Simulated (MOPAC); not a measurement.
Job for MOPAC: PM6 on BH5O (SMILES B.O), a point of a bond scan (R = 1.439 Å).

```
PM6 1SCF PRECISE CHARGE=0 THREADS=1
BH5O

B      0.87513279 1     0.07069672 1     0.37828373 1
H      1.33108498 1    -1.29423865 1     0.38311105 1
H      1.39181257 1     0.79226646 1    -0.43629301 1
H      0.66168382 1     0.56389214 1     1.45036929 1
O     -0.73148871 1    -0.11392393 1    -0.23247977 1
H     -0.68942515 1    -0.48883268 1    -1.12209752 1
H     -1.14291849 1     0.75733131 1    -0.30586579 1
```

Output:

```
*******************************************************************************
 **                                                                           **
 **                              MOPAC v23.2.5                                **
 **                                                                           **
 *******************************************************************************
 ** MOPAC's Digital Object Identifier: https://doi.org/10.5281/zenodo.6511958 **
 **                                                                           **
 ** Please cite the open-source release paper for use of this MOPAC version:  **
 ** J. E. Moussa and J. J. P. Stewart (2026)                                  **
 ** MOPAC: An open-source semiempirical molecular orbital program             **
 ** J. Open Source Softw., 11(119), 8025, https://doi.org/10.21105/joss.08025 **
 *******************************************************************************

                              PM6 CALCULATION RESULTS

 *******************************************************************************
 *  PM6        - The PM6 Hamiltonian to be used
 *
 *
 *
 *                 CHARGE ON SYSTEM = 0
 *
 *
 *
 *  PRECISE    - TIGHTER CRITERIA TO BE USED
 *  1SCF       - DO 1 SCF AND THEN STOP
 *  THREADS=1  - MULTI-THREADING NOT USED
 *  T=         - A TIME OF 172800.0 SECONDS REQUESTED
 *  DUMP=N     - RESTART FILE WRITTEN EVERY 7200.0 SECONDS REQUESTED
 *******************************************************************************
PM6 1SCF PRECISE CHARGE=0 THREADS=1
 BH5O

   ATOM   CHEMICAL          X               Y               Z
  NUMBER   SYMBOL      (ANGSTROMS)     (ANGSTROMS)     (ANGSTROMS)

     1       B          0.87513279  *   0.07069672  *   0.37828373  *
     2       H          1.33108498  *  -1.29423865  *   0.38311105  *
     3       H          1.39181257  *   0.79226646  *  -0.43629301  *
     4       H          0.66168382  *   0.56389214  *   1.45036929  *
     5       O         -0.73148871  *  -0.11392393  *  -0.23247977  *
     6       H         -0.68942515  *  -0.48883268  *  -1.12209752  *
     7       H         -1.14291849  *   0.75733131  *  -0.30586579  *



          CARTESIAN COORDINATES

    NO.       ATOM           X           Y           Z

     1         B          0.8751      0.0707      0.3783
     2         H          1.3311     -1.2942      0.3831
     3         H          1.3918      0.7923     -0.4363
     4         H          0.6617      0.5639      1.4504
     5         O         -0.7315     -0.1139     -0.2325
     6         H         -0.6894     -0.4888     -1.1221
     7         H         -1.1429      0.7573     -0.3059

 General Reference for PM6:
 "Optimization of Parameters for Semiempirical Methods V: Modification of NDDO Approximations
 and Application to 70 Elements", J. J. P. Stewart, J. Mol. Mod., 13, 1173-1213 (2007)
 URL: https://link.springer.com/article/10.1007/s00894-007-0233-4

           Empirical Formula: H5 O B  =     7 atoms



      MOLECULAR POINT GROUP   :   C1


      RHF CALCULATION, NO. OF DOUBLY OCCUPIED LEVELS = 7


 -------------------------------------------------------------------------------
 PM6 1SCF PRECISE CHARGE=0 THREADS=1
 BH5O



     1SCF WAS SPECIFIED, SO BFGS WAS NOT USED
     SCF FIELD WAS ACHIEVED


                              PM6 CALCULATION
                                                       MOPAC v23.2.5 Linux




          FINAL HEAT OF FORMATION =        -30.87230 KCAL/MOL =    -129.16971 KJ/MOL


          COSMO AREA              =         76.48 SQUARE ANGSTROMS
          COSMO VOLUME            =         57.11 CUBIC ANGSTROMS

          IONIZATION POTENTIAL    =         10.067252 EV
          HOMO LUMO ENERGIES (EV) =        -10.067  0.785
          NO. OF FILLED LEVELS    =          7
          MOLECULAR WEIGHT        =         31.8489         POINT GROUP:  C1

          MOLECULAR DIMENSIONS (Angstroms)

            Atom       Atom       Distance
            H     7    H     2     3.28699
            H     6    H     4     2.95685
            H     3    O     5     1.93077


          SCF CALCULATIONS        =          1





   ATOM   CHEMICAL          X               Y               Z
  NUMBER   SYMBOL      (ANGSTROMS)     (ANGSTROMS)     (ANGSTROMS)

     1       B          0.87513279  *   0.07069672  *   0.37828373  *
     2       H          1.33108498  *  -1.29423865  *   0.38311105  *
     3       H          1.39181257  *   0.79226646  *  -0.43629301  *
     4       H          0.66168382  *   0.56389214  *   1.45036929  *
     5       O         -0.73148871  *  -0.11392393  *  -0.23247977  *
     6       H         -0.68942515  *  -0.48883268  *  -1.12209752  *
     7       H         -1.14291849  *   0.75733131  *  -0.30586579  *

                             CARTESIAN COORDINATES

   1    B        0.875132790     0.070696720     0.378283730
   2    H        1.331084980    -1.294238650     0.383111050
   3    H        1.391812570     0.792266460    -0.436293010
   4    H        0.661683820     0.563892140     1.450369290
   5    O       -0.731488710    -0.113923930    -0.232479770
   6    H       -0.689425150    -0.488832680    -1.122097520
   7    H       -1.142918490     0.757331310    -0.305865790


           Empirical Formula: H5 O B  =     7 atoms



      MOLECULAR POINT GROUP   :   C1


                  EIGENVALUES
 -32.60809 -20.61529 -18.71172 -15.82815 -13.62977 -10.69244 -10.06725   0.78486
   2.85891   4.03260   4.35064   5.67752   6.32171


              NET ATOMIC CHARGES AND DIPOLE CONTRIBUTIONS

  ATOM NO.   TYPE          CHARGE      No. of ELECS.   s-Pop       p-Pop
    1          B          -0.508587        3.5086     1.18923     2.31936
    2          H           0.075388        0.9246     0.92461
    3          H           0.051478        0.9485     0.94852
    4          H           0.071486        0.9285     0.92851
    5          O          -0.352799        6.3528     1.72253     4.63027
    6          H           0.331790        0.6682     0.66821
    7          H           0.331244        0.6688     0.66876
 DIPOLE           X         Y         Z       TOTAL
 POINT-CHG.    -2.762     0.367    -2.276     3.598
 HYBRID        -0.578     0.218    -0.515     0.804
 SUM           -3.340     0.585    -2.791     4.392


          ATOMIC ORBITAL ELECTRON POPULATIONS

     Atom    s        px        py        pz
    1  B   1.18923   0.42334   0.98134   0.91468
    2  H   0.92461
    3  H   0.94852
    4  H   0.92851
    5  O   1.72253   1.67183   1.47834   1.48010
    6  H   0.66821
    7  H   0.66876

 **********************
 *                    *
 * JOB ENDED NORMALLY *
 *                    *
 **********************




 == MOPAC DONE ==
```

The run finished.

Cost: about 0.010 core-seconds (a rough figure).
